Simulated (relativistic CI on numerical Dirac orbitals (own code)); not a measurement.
# Inner-shell lines of Th⁶⁸⁺

Calculated at this level of theory: Dirac-Coulomb-Breit CI, orbitals from a KLI potential per configuration, model QED (radiative potential, 1s self-energy scaled to tabulated hydrogen-like ionisation energies), unscaled Slater integrals (own radial code, finite nucleus).

CI space (outside the closed core 2s2 2p6 3s2 3p6): 1s2.3d4, 1s.3d4.4p. Levels of other configurations are missing.

The table holds the strongest lines. The upper levels have an inner-shell vacancy. Auger decay, open to those above the ionisation limit, is not computed, and radiative decays to configurations outside the model are missing too. Absolute energies can be off by a few tenths of a per cent, so close lines can change order. LS names give the leading component, which can be well under half, for lower levels too. Brackets number the levels in order of energy.

```tsv
E (eV)	Upper	Lower	A (s⁻¹)	gA (s⁻¹)
109962.6	1s.3d4.4p 3I°_7 [62]	1s2.3d4 1I_6 [11]	1.71e+15	2.57e+16
109973.8	1s.3d4.4p 3I°_7 [141]	1s2.3d4 3H_6 [22]	1.71e+15	2.57e+16
110305.5	1s.3d4.4p 3G°_5 [121]	1s2.3d4 3F_4 [3]	2.79e+15	3.07e+16
110306.6	1s.3d4.4p 3G°_4 [134]	1s2.3d4 3F_3 [5]	3.32e+15	2.99e+16
110312.7	1s.3d4.4p 5F°_4 [211]	1s2.3d4 5D_3 [9]	3.02e+15	2.72e+16
110312.7	1s.3d4.4p 5F°_5 [203]	1s2.3d4 3H_4 [8]	2.86e+15	3.15e+16
110313.9	1s.3d4.4p 3F°_4 [266]	1s2.3d4 3F_4 [17]	3.39e+15	3.05e+16
110314.9	1s.3d4.4p 3H°_6 [217]	1s2.3d4 3H_5 [10]	2.22e+15	2.88e+16
110315.3	1s.3d4.4p 1I°_6 [224]	1s2.3d4 1I_6 [11]	2.65e+15	3.44e+16
110315.4	1s.3d4.4p 3G°_5 [268]	1s2.3d4 3F_4 [17]	3.44e+15	3.78e+16
110315.8	1s.3d4.4p 3H°_5 [247]	1s2.3d4 3G_4 [14]	3.35e+15	3.68e+16
110316.4	1s.3d4.4p 3I°_7 [226]	1s2.3d4 1I_6 [11]	3.26e+15	4.89e+16
110320.5	1s.3d4.4p 5F°_4 [305]	1s2.3d4 3F_3 [21]	3.04e+15	2.73e+16
110320.6	1s.3d4.4p 5F°_5 [301]	1s2.3d4 5D_4 [20]	3.45e+15	3.79e+16
110324.2	1s.3d4.4p 3F°_4 [343]	1s2.3d4 3D_3 [26]	3.16e+15	2.84e+16
110324.9	1s.3d4.4p 3H°_6 [324]	1s2.3d4 3G_5 [23]	1.96e+15	2.55e+16
110325.0	1s.3d4.4p 3I°_7 [323]	1s2.3d4 3H_6 [22]	3.30e+15	4.95e+16
110325.8	1s.3d4.4p 1H°_5 [366]	1s2.3d4 1G_4 [28]	3.38e+15	3.72e+16
110329.8	1s.3d4.4p 3G°_5 [381]	1s2.3d4 3F_4 [32]	3.78e+15	4.16e+16
110333.3	1s.3d4.4p 3F°_4 [384]	1s2.3d4 3F_4 [32]	2.97e+15	2.67e+16
```

The calculation behind this needed 0.93 s on one thread (processor not recorded).
